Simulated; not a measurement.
Ionisation of neutral francium, [Rn] 7s1, to [Rn] as the strength of local exchange is varied. Calculated with a radial shooting solver on a logarithmic mesh with Libxc functionals: Dirac Kohn-Sham, Slater X-alpha exchange (alpha = 2/3 is LDA exchange), no correlation, spin-unpolarised, spherical densities, point nucleus.

| alpha | E(Fr) (hartree) | exchange (hartree) | IE (eV) | -e of the level emptied (eV) | <r> of it (bohr) |
|---|---|---|---|---|---|
| 0.563 | -24243.1472 | -346.2048 | 3.161 | 1.379 (7s1/2) | 5.993 |
| 0.617 | -24276.3763 | -379.9356 | 3.335 | 1.530 (7s1/2) | 5.833 |
| 0.667 | -24307.1850 | -411.2496 | 3.500 | 1.676 (7s1/2) | 5.695 |
| 0.719 | -24339.2677 | -443.8995 | 3.675 | 1.834 (7s1/2) | 5.559 |
| 0.789 | -24382.5232 | -487.9855 | 3.919 | 2.055 (7s1/2) | 5.390 |
| 0.885 | -24441.9703 | -548.6965 | 4.265 | 2.376 (7s1/2) | 5.179 |
| 1.037 | -24536.3913 | -645.4138 | 4.841 | 2.922 (7s1/2) | 4.886 |
| 1.046 | -24541.9934 | -651.1633 | 4.877 | 2.956 (7s1/2) | 4.870 |

NIST Atomic Spectra Database: 4.073 eV (measured). The Delta-SCF value meets it near alpha = 0.83. Spin polarisation and multiplet splitting are left out, so open shells lie too high by an amount that depends on their filling.

Beside tabulated values, note that spin-unpolarised runs miss the spin-polarisation part of the exchange energy of open shells.

Cost: 16 timed runs behind this took 0.23 to 0.45 s of wall time each (median 0.26 s), on one thread (processor not recorded).
